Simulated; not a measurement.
Harmonic frequencies (cm⁻¹) at PBE0-D4/def2-TZVP from the program: 48, 74, 139, 219, 232, 274, 303, 360, 423, 584, 615, 696, 715, 754, 817, 848, 941, 953, 1224, 1280, 1452, 1953, 1964, 2169, 3067, 3133, 3917.

Each molecule was computed in one conformer, which needn't be the lowest.

(1) Which molecule is it?
A. `O[SiH]([GaH2])CF`
B. `[SiH3]C1CO1`
C. `O[SiH2][O][SnH3]`
D. `CSBO`

Results:

(1) A.

Wall-clock times of runs on species here: PBE0-D4/def2-TZVP vibrational analysis (4 runs), 1.7 to 3.4 min each. They ran on 2 to 4 threads of Arm Neoverse V1 or Arm Neoverse V2 (where recorded). Some shared hosts; development build.
